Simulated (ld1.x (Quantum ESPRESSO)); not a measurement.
**Transferability test, TM semilocal potential for Ti**

* Element: Ti
* Generator: ld1.x (Quantum ESPRESSO) 7.5
* Type: norm-conserving Troullier–Martins (semilocal form)
* Functional: Wu–Cohen
* Relativity: non-relativistic
* Frozen core: [Ar]
* Valence charge: 4
* Reference configuration: 3d2 4s2 4p0
* Partial waves: 4p (bound, empty): rc 3.45 bohr; 3d (bound): rc 2.50 bohr; 4f channel at 0.2 Ry: rc 3.55 bohr; 4s (bound): rc 3.25 bohr
* Local potential: the s channel
* Core correction: Bessel-smoothed model core, default radius (core density twice the valence density)

Energies are relative to the spin-unpolarised reference configuration 3d2 4s2 4p0; without spin polarisation the order of configurations can differ from experiment.

| valence configuration | charge | ΔE all-electron (eV) | error AE − PS (meV) |
| --- | --- | --- | --- |
| 3d2 4s1 4p0 | +1 | 7.303 | -3.0 |
| 3d2 4s0 4p0 | +2 | 20.613 | -53 |
| 3d1 4s0 4p0 | +3 | 47.703 | -386 |
| 3d3 4s0 4p0 | +1 | 7.065 | -130 |
| 3d2 4s1 4p1 | 0 | 3.048 | -4.1 |
| 3d1 4s2 4p1 | 0 | 4.896 | -128 |
| 3d2 4s1.5 4p0 | +0.5 | 2.923 | -0.2 |

Levels in the configuration 3d2 4s0 4p0:

```
level  all-electron (eV)  pseudo (eV)
   3d            -19.768      -19.895
```

Cost: the run behind this took 0.79 s (wall time) on one thread (processor not recorded).
